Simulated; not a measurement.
One composition, many first guesses: C2H3FSi, drawn as FC#C[SiH3]. Multiplicity 1 throughout.

Start A:

```xyz
7

F      2.9068     0.8542     1.1762
C      1.7151     0.5040     0.6940
C      0.6372     0.1873     0.2578
Si    -0.9867    -0.2900    -0.3992
H     -1.6613    -1.1766     0.5604
H     -0.8093    -0.9943    -1.6778
H     -1.8019     0.9152    -0.6114
```
Charge 0, spin multiplicity 1.

Level of theory: PBE0/def2-TZVP, restricted.

```
                                   start                                                                                                                                    first stationary point  final structure  point group  ΔE (kcal/mol)
-  -------------------------------------  --------------------------------------------------------------------------------------------------------------------------------------------------------  ---------------  -----------  -------------
A    force-field geometry of the drawing                                                                                                                                                   minimum       same bonds          C3v            0.0
B   flat 2D drawing with 0.05 A of noise                                                                                                                                                   minimum       same bonds          C3v            0.0
C  flat 2D drawing taken as the geometry  first-order saddle (C2v; mode on H; against the end: H–Si 1.52/1.54 against 1.48 Å; C–Si 1.86 against 1.82 Å; sorted bond angles differing by up to 71°)       same bonds          C3v            0.0
```

A symmetric start tends to keep its symmetry and may stop on a saddle point; such points were followed down their imaginary modes. ΔE is the electronic energy of the final structure above the lowest one found. Bonds are judged by distance (1.2 times the sum of covalent radii, 1.32 for bridging hydrogen, 1.5 where pieces are held stiffly; atoms across a flat four-ring of two O, N, S or halogen bridges, and doubly bridged s-block atoms, are not joined). An optimiser finds the nearest stationary point, so a lower structure may exist.
